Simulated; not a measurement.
Calculated with an electronic-structure code (gas phase, PBE0-D4/def2-TZVP geometries, no zero-point term in ΔE). CCSD(T)/CBS is the MP2 limit (def2-TZVPP, def2-QZVPP) plus CCSD(T) − MP2 in def2-TZVPP, frozen cores. This one scheme is used for every species, atoms too. DFT in def2-TZVPP. No spin–orbit coupling; open shells (•) take unrestricted orbitals. Spin–orbit coupling would lower the free atoms: a little for B, C, Cl, Si. Each species was taken in one conformer, which may not be the lowest.

`Cl[SiH2]B1CN1` → B• + C• + Cl• + 5 H• + N• + Si•  (atomization)

```tsv
level	ΔE (kcal/mol)
r2SCAN-D4	854.4
r2SCAN	853.2
CAM-B3LYP	850.1
MP2/CBS(def2)	863.4
```

Q: What does CCSD(T)/CBS give? (Estimate.)

A: Computed: +846.9 kcal/mol. The listed levels differ from it by 7.5, 6.3, 3.2, 16.5 kcal/mol.

Largest T1 diagnostic among the species: 0.014.

From BLYP to BHLYP (50 % exact exchange), in def2-TZVPP and without D4, ΔE moves by −16.3 kcal/mol: exact exchange takes away binding that semilocal exchange gives to molecules. Leaving LDA and LC-ωPBE aside and taking each functional with its dispersion term where it has one, the values, not all of them listed here, spread over 43.0 kcal/mol, from BHLYP-D4 to PBE-D4. LDA lies +109.9 kcal/mol from PBE without D4, its usual overbinding.

For atomizations the MP2-based limit and the directly extrapolated one differ by several kJ/mol either way, and by 10 to 25 for some Ge, Se and Sn compounds, so smaller differences from it don't rank the levels.

Wall-clock times of runs on species here (10 atoms): PBE-D4/def2-TZVPP single point, 2.5 s; PBE0-D4/def2-TZVPP single point, 3.1 s; BHLYP-D4/def2-TZVPP single point, 3.4 s; MP2/def2-QZVPP single point, 20 s; PBE0-D4/def2-TZVP relaxation, 24 s; PBE0-D4/def2-TZVP vibrational analysis, 2.3 min. They ran on 4 threads of Arm Neoverse V1 (where recorded). Some hosts were shared with other jobs. The program was a development build.
